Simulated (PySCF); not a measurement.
Labels have come off several samples. The candidates:

A. `CC#CC=O`
B. `CC(=O)c1ccnnc1C`
C. `CC(=O)[Si@@H](O[SiH3])[Si@H](C)P`
D. `CC(=O)c1pcccp1`

Spectrum 1. $^{1}$H NMR (400 MHz, computed): δ 9.48 (q, J = 1.4 Hz, 1H), 2.27 (d, J = 1.4 Hz, 3H). $^{13}$C{$^{1}$H} NMR (computed): δ 180.9 (CH), 102.9 (C), 85.9 (C), 5.3 (CH3).

Spectrum 2. $^{1}$H NMR (400 MHz, computed): δ 5.18 (s, 3H), 5.07 (m, 1H), 4.24 (m, 1H), 2.66 (s, 3H), 1.01 (m, 2H), 0.41 (m, 3H). $^{13}$C{$^{1}$H} NMR (computed): δ 252.9 (C), 40.5 (CH3), -5.1 (CH3).

Spectrum 3. $^{1}$H NMR (400 MHz, computed): δ 9.49 (m, 2H), 8.29 (m, 1H), 2.94 (s, 3H). $^{13}$C{$^{1}$H} NMR (computed): δ 207.7 (C), 202.2 (C), 163.7 (CH), 137.3 (CH), 29.0 (CH3).

Spectrum 4. $^{1}$H NMR (400 MHz, computed): δ 9.77 (d, 1H), 7.30 (d, 1H), 3.20 (s, 3H), 2.67 (s, 3H). $^{13}$C{$^{1}$H} NMR (computed): δ 208.6 (C), 159.9 (C), 155.5 (CH), 133.4 (C), 126.4 (CH), 32.3 (CH3), 26.1 (CH3).

Theory: J couplings at B3LYP/pcJ-1, structure optimised with GFN2-xTB, GIAO PBE0/pcSseg-1 shieldings, in PySCF 2.14 (a single conformation, no relativistic terms, in vacuum, fast rotation and ring inversion assumed for equivalent nuclei).

Referencing at the same level of theory: $^{1}$H (31.72 ppm) and $^{13}$C (186.93 ppm) vs TMS. Multiplet labels drop J under 1 Hz and among equivalent protons, and merge close values. Unscaled 3J(H,H) run several per cent high. Splittings of carbon signals by F and P are missing where no couplings were computed. Where no couplings were computed, multiplicities follow the n + 1 count of equivalent neighbours, and m marks all less simple cases (inequivalent or close neighbours, rings, F or P nearby). Shifts are as computed. Against solution values, carbons near 30 ppm lie about +3 ppm off and those near 130 ppm about +5 ppm. Of 1211 compounds with measured shifts, 218 miss one by over three times the rms of a fit or turn the order of signals round; such compounds aren't used in these exercises.

**Question.** Which spectrum belongs to which compound?

**Answer.** 1–A, 2–C, 3–D, 4–B.

- Spectrum 1 (A): 4 $^{13}$C signals; δC 180.9 is an aldehyde carbonyl carbon; δC 102.9 is an alkyne carbon.
- Spectrum 2 (C): 3 $^{13}$C signals; δC 40.5 is a methyl carbon α to a carbonyl; δC -5.1 is a methyl carbon bonded to Si.
- Spectrum 3 (D): 5 $^{13}$C signals; δC 202.2 is a ketone carbonyl carbon; δC 137.3 is an aromatic CH.
- Spectrum 4 (B): 7 $^{13}$C signals; δC 208.6 is a ketone carbonyl carbon; δC 155.5 is an aromatic CH next to a ring nitrogen.

Wall-clock times: B3LYP/pcJ-1 indirect spin-spin coupling (9 atoms), 22 s; PBE0/pcSseg-1 NMR shielding (4 runs, 9 to 22 atoms), 6 s to 4.2 min each. They ran on one thread of Arm Neoverse V1 or Intel Xeon at 2.5 GHz (where recorded). The times give a sense of scale, and aren't a controlled comparison. Some hosts were shared with other jobs.
